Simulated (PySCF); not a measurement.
# La(CH3)3: one run

La(CH3)3 (singlet). PySCF 2.14.0, RKS r2SCAN, La def2-SVP with ECP46, C def2-SVP, H def2-SVP; non-relativistic Hamiltonian with scalar-relativistic core potentials where named; density fitting; no spin-orbit coupling. Purpose: all atoms moved at random, sigma 0.03 A.

```python
mol = gto.M(atom='''
La     0.01794     0.02601     1.02360
C      2.25014    -0.04309    -0.11416
H      2.33085     0.78194    -0.78215
H      3.14620     0.26321     0.73403
H      2.49585    -0.97342    -0.49381
C     -1.13578     1.97531    -0.01555
H     -1.81569     1.62479    -0.80461
H     -1.69663     2.54564     0.69522
H     -0.40417     2.68080    -0.45633
C     -1.10628    -1.93952    -0.03325
H     -0.49374    -2.47898    -0.81419
H     -1.43294    -2.81796     0.71664
H     -2.15574    -1.64473    -0.49217''',
    basis={'La': 'def2-SVP', 'C': 'def2-SVP', 'H': 'def2-SVP'},
    ecp={'La': 'def2-SVP'},
    charge=0, spin=0)
mf = dft.RKS(mol, xc='R2SCAN')
mf.grids.atom_grid = (50, 194)  # f atoms: unpruned, at least (60, 302)
mf = mf.density_fit()  # fitting sets: La def2-universal-JKFIT, C def2-universal-JKFIT, H def2-universal-JKFIT
mf.conv_tol = 1e-08; mf.max_cycle = 55
mf.kernel(dm0)  # dm0: converged density of the relaxed state
mf.nuc_grad_method().kernel()
```

Run from Python with OMP_NUM_THREADS=2; the lines above give its settings. Where DIIS fails, smearing, a level shift and second-order steps follow.
It took 9.5 s on 2 threads of AMD EPYC 7R43 64-Core Processor (Zen 3), with other jobs on the host, from an already converged density.

Problem. Where do the frontier levels lie, over both spins?

Solution. HOMO -4.99 eV, LUMO -1.74 eV. 

Problem. What are the Mulliken charges and spins?

Solution. 
| atom | charge (e) | spin (e) |
| --- | --- | --- |
| La1 | 1.068 | 0.000 |
| C2 | -0.513 | 0.000 |
| H3 | 0.066 | 0.000 |
| H4 | 0.032 | 0.000 |
| H5 | 0.068 | 0.000 |
| C6 | -0.513 | 0.000 |
| H7 | 0.067 | 0.000 |
| H8 | 0.040 | 0.000 |
| H9 | 0.058 | 0.000 |
| C10 | -0.560 | 0.000 |
| H11 | 0.075 | 0.000 |
| H12 | 0.047 | 0.000 |
| H13 | 0.067 | 0.000 |

Problem. What forces act on the atoms (eV/Å)?

Solution. 
```
La   0.10 -0.17 -0.02
C    1.15  2.49  4.59
H    0.13  0.80 -1.37
H   -2.20 -0.96 -1.91
H    0.83 -2.28 -1.32
C    1.00 -0.55 -0.53
H   -0.14  0.04 -0.20
H   -0.84  0.66  0.87
H   -0.03 -0.08 -0.15
C   -2.02 -1.55  0.46
H   -0.49  0.44  0.29
H    0.72  1.58 -1.15
H    1.80 -0.41  0.44
```
Forces carry noise of the integration grid, about 0.01 to 0.03 eV/Å.

Problem. How does its energy compare with the relaxed singlet of charge +0 in vacuum?

Solution. It lies 0.711 eV higher.
